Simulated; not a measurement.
Reactions of `B[SiH2][SiH2]O`.

Isolated molecules relaxed with PBE0-D4/def2-TZVP; ΔE leaves out vibrations. CCSD(T)/CBS adds triple-zeta CCSD(T) − MP2 to the extrapolated MP2 energy (def2 sets, frozen cores). This one scheme is used for every species. Functionals use def2-TZVPP. B3LYP here is the variant with VWN-RPA as its local correlation; programs differ in this. For Br outer-core shells are correlated without core-valence functions, which leaves a few kJ/mol of doubt a bond. Scalar relativity is left out up to krypton. Each species was taken in one conformer, which may not be the lowest. Close contacts that the SMILES don't draw, and that count in the energies: O···B 1.67 Å in `BC(O)CC`; F···B 1.84 Å in `B[SiH2][SiH2]CF`.

```csv
reaction,PBE0-D4 (kJ/mol),B3LYP-D4 (kJ/mol),PBE-D4 (kJ/mol),ωB97M-V (kJ/mol),CCSD(T)/CBS(def2) (kJ/mol)
`B[SiH2][SiH2]O` + `BC(O)CC` → `BCC(B)O` + `C[SiH2][SiH2]O`,-33,-42,-24,-42,-39
`B[SiH2][SiH2]O` + `NC(O)N[SiH3]` → `B[SiH2]C(N)O` + `O[SiH2]N[SiH3]`,-49,-63,-45,-68,-67
`B[SiH2][SiH2]O` + `C=[N][AlH2]` → `C=N[SiH2][SiH2]O` + `[BH2][AlH2]`,68,69,73,66,65
`B[SiH2][SiH2]O` + `[SiH3][SiH3]` → `B[SiH2][SiH2][SiH3]` + `O[SiH3]`,-13,-12,-10,-14,-15
`B[SiH2][SiH2]O` + `FC[SiH2]Br` → `O[SiH2][SiH2]CF` + `B[SiH2]Br`,16,14,19,14,15
`B[SiH2][SiH2]O` + `CF` → `B[SiH2][SiH2]CF` + H₂O,79,92,72,80,86
`B[SiH2][SiH2]O` + `C[SiH2]F` → `B[SiH2]C` + `O[SiH2][SiH2]F`,34,31,36,31,31
`B[SiH2][SiH2]O` + SiH₄ → `B[SiH2][SiH2][SiH3]` + H₂O,53,70,50,73,65
`B[SiH2][SiH2]O` + H₂O → `O[SiH2][SiH2]O` + BH₃,-71,-88,-63,-91,-84
`B[SiH2][SiH2]O` + `F[SiH2]N[SiH3]` → `BN([SiH3])[SiH2]F` + `O[SiH2][SiH3]`,-126,-134,-123,-137,-133
```

Largest T1 diagnostic: 0.015, for `C=[N][AlH2]`.

Wall-clock times of runs on species here (3 to 14 atoms): PBE-D4/def2-TZVPP single point (28 runs), 0.25 to 4.3 s each on 2 to 4 threads; PBE0-D4/def2-TZVP vibrational analysis (20 runs), 0.8 s to 3.8 min each on 2 to 4 threads, plus one NVIDIA H100 GPU for one of the runs. They ran on various AMD EPYC, Arm Neoverse and Intel Xeon processors (where recorded). Some hosts and some GPUs were shared, and the program was a development build.
